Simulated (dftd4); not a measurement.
CH$_{3}$, charge +1, singlet, geometry from GFN2-xTB (a state made from the parent by changing its charge); D4 for r2scan in dftd4 4.2.0.

dftd4 was given this input:
```
$ dftd4 mol.xyz --func r2scan --charge 1 --json dftd4.json --noedisp

# file mol.xyz
4

C      0.00000000     0.00000000     0.00000000
H      1.08014530    -0.22160089     0.00160170
H     -0.73197963    -0.82463006    -0.00380554
H     -0.34816567     1.04623095     0.00220384
```

Output, abridged:

```
                    ____  _____ _____     ____  _  _
      -------------|  _ \|  ___|_   _|---|  _ \| || |------------
     |             | | | | |_    | | ___ | | | | || |_           |
     |             | |_| |  _|   | ||___|| |_| |__   _|          |
     |             |____/|_|     |_|     |____/   |_|            |
     |             ===================================           |
     |            E. Caldeweyher, S. Ehlert & S. Grimme          |
     |          Mulliken Center for Theoretical Chemistry        |
     |                    University of Bonn                     |
      -----------------------------------------------------------

Rational (Becke-Johnson) damping: r2scan-D4-ATM
---------------------
  s6         1.0000
  s8         0.6019
  s9         1.0000
  a1         0.5156
  a2         5.7734
 alp        16.0000
--------------------

Dispersion energy:      -7.0730997946682E-05 Eh

[Info] JSON dump of results written to 'dftd4.json'
```
